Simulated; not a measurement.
Reaction (redistribution): `Cl[BH][ZnH]` + `CCB(O)O[SiH3]` → `CCB(O)BCl` + `[SiH3][O][ZnH]`

Program: an electronic-structure code. Geometries: PBE0-D4/def2-TZVP. ΔE: electronic, gas phase. CBS: MP2 limit from def2 TZ/QZ plus the TZ coupled-cluster correction, frozen cores. DFT in def2-TZVPP. Scalar relativity is left out up to krypton. One conformer a species, not always the lowest.

Question: Is it downhill or uphill in electronic energy at CCSD(T)/CBS, and by how much? (Estimate.)

Answer: The calculation gave: Uphill: ΔE = +61.9 kJ/mol.

Question: What do these levels give: PBE0-D4, SCS-MP2/def2-TZVPP, CCSD(T)/def2-TZVPP, HF/def2-QZVPP, MP2/def2-QZVPP, MP2/CBS(def2)? (An estimate is asked.)

Answer: the program gave: PBE0-D4 70.9, SCS-MP2/def2-TZVPP 59.7, CCSD(T)/def2-TZVPP 63.5, HF/def2-QZVPP 67.1, MP2/def2-QZVPP 59.0, MP2/CBS(def2) 59.3 kJ/mol.

Largest T1 diagnostic among the species: 0.016.

In def2-TZVPP, CCSD(T) changes the Hartree–Fock value by −6.7 kJ/mol (the triples alone add −0.7 kJ/mol) and MP2 changes it by −9.2 kJ/mol.

Wall-clock times of runs on species here: CCSD(T)/def2-TZVPP single point (2 runs), 70 s to 3.5 min each. They ran on 2 to 4 threads of AMD EPYC 7R13 (where recorded), plus one NVIDIA H100 GPU for one of the runs. Some shared hosts and GPUs; development build.
